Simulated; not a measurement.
Isolated molecules relaxed with PBE0-D4/def2-TZVP; ΔE leaves out vibrations. CCSD(T)/CBS adds triple-zeta CCSD(T) − MP2 to the extrapolated MP2 energy (def2 sets, frozen cores). This one scheme is used for every species. DFT in def2-TZVPP. Each species was taken in one conformer, which may not be the lowest.

Consider the redistribution: `F[Si](Cl)(O[SiH3])O[SiH3]` + `[CH3][AlH2]` → `F[SiH](Cl)O[SiH3]` + `[CH3][AlH][O][SiH3]`.

`F[Si](Cl)(O[SiH3])O[SiH3]`:

Cartesian coordinates in Å:
```
F -1.075 -2.026 -0.998
Si -0.123 -0.875 -0.492
Cl 1.782 -1.574 -0.587
O -0.309 0.386 -1.454
Si 0.290 1.728 -2.189
O -0.502 -0.502 1.017
Si -0.382 -0.813 2.627
H 1.646 1.442 -2.719
H -0.629 2.084 -3.294
H 0.358 2.836 -1.205
H -0.817 0.405 3.350
H -1.262 -1.955 2.976
H 1.025 -1.137 2.968
```

`[CH3][AlH2]`:

Z-matrix (Å, degrees):
```
C
Al 1 1.950
H 1 1.093 2 112.5
H 1 1.093 2 112.6 3 123.1
H 1 1.097 2 109.5 3 -118.4
H 2 1.590 1 120.6 3 29.8
H 2 1.590 1 120.6 3 -151.5
```

`F[SiH](Cl)O[SiH3]`:

```xyz
9

F     1.477   -0.389    2.005
Si    0.491   -1.092    0.983
Cl    1.635   -2.042   -0.406
O    -0.436    0.014    0.285
Si   -0.655    1.147   -0.891
H    -0.328   -2.064    1.714
H    -2.091    1.510   -0.894
H     0.173    2.339   -0.590
H    -0.267    0.579   -2.205
```

`[CH3][AlH][O][SiH3]`:

Z-matrix (Å, degrees):
```
C
Al 1 1.942
H 1 1.093 2 112.4
H 1 1.096 2 110.3 3 -119.5
H 1 1.094 2 111.7 3 122.1
O 2 1.688 1 119.8 3 22.6
H 2 1.582 1 124.0 3 -158.2
Si 6 1.621 2 169.7 1 -4.7
H 8 1.489 6 110.8 2 -9.3
H 8 1.488 6 110.1 2 110.7
H 8 1.488 6 110.2 2 -129.3
```

| species | r2SCAN energy (Eh) |
| --- | --- |
| `F[Si](Cl)(O[SiH3])O[SiH3]` | -1582.82883 |
| `[CH3][AlH2]` | -283.48941 |
| `F[SiH](Cl)O[SiH3]` | -1216.82594 |
| `[CH3][AlH][O][SiH3]` | -649.50762 |

(1) Work out ΔE.

Largest T1 diagnostic among the species: 0.011.

Results:

(1) ΔE = (-1216.82594) + (-649.50762) − (-1582.82883) − (-283.48941) = -0.01532 Eh = -40.2 kJ/mol. CCSD(T)/CBS gives -37.9 kJ/mol.

The D4 term adds +8.3 kJ/mol with B3LYP and +4.7 kJ/mol with PBE0; it sums over pairs of atoms, weighted by their polarisabilities, and B3LYP, whose exchange is more repulsive, gets the larger term. In def2-TZVPP, CCSD(T) changes the Hartree–Fock value by −6.0 kJ/mol (the triples alone add −0.7 kJ/mol) and MP2 changes it by −9.5 kJ/mol.

B3LYP here is the variant with VWN-RPA as its local correlation; programs differ in this.

Wall times of runs on species here (7 to 13 atoms): PBE0-D4/def2-TZVPP single point (4 runs), 1.2 to 11 s each on 2 to 4 threads, plus one NVIDIA H100 GPU for one of the runs; PBE0-D4/def2-TZVP relaxation (4 runs), 4.3 s to 4.3 min each on 2 to 4 threads, plus one NVIDIA H100 GPU for one of the runs; CCSD(T)/def2-TZVPP single point (4 runs), 6 s to 2 min each on 2 to 4 threads, plus one NVIDIA H100 GPU for one of the runs; PBE0-D4/def2-TZVP vibrational analysis (3 runs), 36 s to 3.6 min each on 2 to 4 threads. They ran on AMD EPYC 7R13 or Arm Neoverse V2 (where recorded). Some hosts and some GPUs were shared with other jobs. The program was a development build.
